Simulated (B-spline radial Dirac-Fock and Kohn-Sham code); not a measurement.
Model: Dirac-Fock (average of configuration) total-energy differences with a finite nucleus, the Breit interaction including its frequency dependence, and self-energy and vacuum-polarisation corrections. Program: a radial atomic solver. Electron correlation is not included.

Q: An atom or ion in its tabulated ground configuration has these computed binding energies (the last is its least bound level). Which is it?

```
level  binding energy (eV)
   2s              34865.0
3d3/2               6053.5
4p1/2               2497.7
4p3/2               1902.8
5d3/2                344.7
5f5/2                143.0
   6d                89.09
```

A: Hs⁷⁺: Z = 108 with 101 electrons, [Rn] 5f14 6d1.
